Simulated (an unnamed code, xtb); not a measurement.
One start relaxed at several levels (xtb for GFN2-xTB, else the unnamed code in def2-TZVP; correlated levels with the program's default frozen cores; the unnamed code runs restricted): C2H7NSi, drawn as C=C[SiH2]N.

```xyz
11

C     -0.5590     0.7572    -0.2640
Si     0.5625    -0.2229     0.8299
N      0.0256    -1.9292     0.8622
C     -0.1007     1.3601    -1.3612
H     -1.6107     0.8292    -0.0069
H      1.9428    -0.1558     0.3263
H      0.5163     0.3296     2.1916
H      0.0242    -2.2640    -0.1271
H     -0.9687    -1.9271     1.1819
H      0.9465     1.2969    -1.6409
H     -0.7788     1.9259    -1.9917
```
Charge 0, spin multiplicity 1.

MP2 started from a stationary point reached with PBE/def2-TZVP. Bonds are judged by distance (1.2 times the sum of covalent radii, 1.32 for bridging hydrogen, 1.5 where pieces are held stiffly; atoms across a flat four-ring of two O, N, S or halogen bridges, and doubly bridged s-block atoms, are not joined).

```
level     first stationary point  lowering from it (kcal/mol)  final structure  point group  C–C bonds (Å)  C–Si bonds (Å)  N–Si bonds (Å)  lowest mode (cm⁻¹)  rough cost (core-s, shared machine)
--------  ----------------------  ---------------------------  ---------------  -----------  -------------  --------------  --------------  ------------------  -----------------------------------
GFN2-xTB                 minimum                          0.0       same bonds           C1          1.324           1.892           1.728                  43                                    -
PBE                      minimum                          0.0       same bonds           C1          1.341           1.874           1.736                  92                                  300
PBE0                     minimum                          0.0       same bonds           C1          1.331           1.863           1.717                  95                                  400
MP2                      minimum                          0.0       same bonds           C1              …               …               …                  94       800 (from a pre-relaxed start)
```

### Question
Estimate the withheld MP2 entries.

### Answer

- MP2, C–C bonds (Å): 1.342
- MP2, C–Si bonds (Å): 1.866
- MP2, N–Si bonds (Å): 1.722
